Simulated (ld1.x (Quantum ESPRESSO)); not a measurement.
## At (Z = 85) TM: all-electron and pseudo phase curves

* Element: astatine (At)
* Generator: ld1.x (Quantum ESPRESSO) 7.5
* Type: norm-conserving Troullier–Martins (Kleinman–Bylander form)
* Functional: PBE
* Relativity: scalar-relativistic
* Frozen core: [Xe] 4f14 5d10
* Valence charge: 7
* Reference configuration: 6s2 6p4 (charge +1)
* Partial waves: 6p (bound): rc 2.52 bohr; 6d channel at 0.1 Ry: rc 1.90 bohr; 6s (bound): rc 1.55 bohr
* Local potential: the s channel
* Core correction: none

The phase is arctan(r·u′/u) with u = r·R(r), unwrapped; energies in Ry, scanned from -4 to 5 Ry. A pole is an energy at which the radial function vanishes at the test radius. The pseudo phase is shifted by a multiple of π to meet the all-electron one at the reference energy, and phase errors are pseudo minus all-electron; the curves can meet again beyond the range given. Levels narrower than the energy grid can be missing from the lists of poles.

```
channel  radius (bohr)  reference energy (Ry)  poles, all-electron  poles, pseudo  unbroken range about the reference energy with phases within 0.05 rad  phase error 1 Ry above the reference energy (rad)
      s           2.76                  -2.05                -1.46    -1.46, 4.01                                                              below 0.6                                             -0.003
      p           2.76                  -1.06                 0.21           0.18                                                              below 2.1                                             -0.003
      d           2.76                   0.10          -3.54, 2.75           2.42                                                            -3.3 to 3.0                                             -0.018
```

Note: ghost state, extra bound levels that the all-electron valence spectrum of the same l lacks: d at -93.8 eV. A true bound ghost makes a file unfit for plane-wave use.

Phases in the p channel:

```json
{"E (Ry)": "-4.00", "all-electron": "1.339", "pseudo": "1.338"}
{"E (Ry)": "-3.52", "all-electron": "1.310", "pseudo": "1.309"}
{"E (Ry)": "-3.04", "all-electron": "1.268", "pseudo": "1.267"}
{"E (Ry)": "-2.56", "all-electron": "1.198", "pseudo": "1.196"}
{"E (Ry)": "-2.08", "all-electron": "1.054", "pseudo": "1.051"}
{"E (Ry)": "-1.60", "all-electron": "0.606", "pseudo": "0.602"}
{"E (Ry)": "-1.12", "all-electron": "-0.740", "pseudo": "-0.740"}
{"E (Ry)": "-0.64", "all-electron": "-1.322", "pseudo": "-1.323"}
{"E (Ry)": "-0.16", "all-electron": "-1.498", "pseudo": "-1.502"}
{"E (Ry)": "0.32", "all-electron": "-1.587", "pseudo": "-1.593"}
{"E (Ry)": "0.80", "all-electron": "-1.649", "pseudo": "-1.658"}
{"E (Ry)": "1.28", "all-electron": "-1.703", "pseudo": "-1.719"}
{"E (Ry)": "1.76", "all-electron": "-1.763", "pseudo": "-1.794"}
{"E (Ry)": "2.24", "all-electron": "-1.843", "pseudo": "-1.911"}
{"E (Ry)": "2.72", "all-electron": "-1.976", "pseudo": "-2.169"}
{"E (Ry)": "3.20", "all-electron": "-2.276", "pseudo": "-3.016"}
{"E (Ry)": "3.68", "all-electron": "-3.124", "pseudo": "-4.070"}
{"E (Ry)": "4.16", "all-electron": "-4.026", "pseudo": "-4.399"}
{"E (Ry)": "4.64", "all-electron": "-4.348", "pseudo": "-4.528"}
```

The run behind this took 1.8 s of wall time on one thread (processor not recorded).
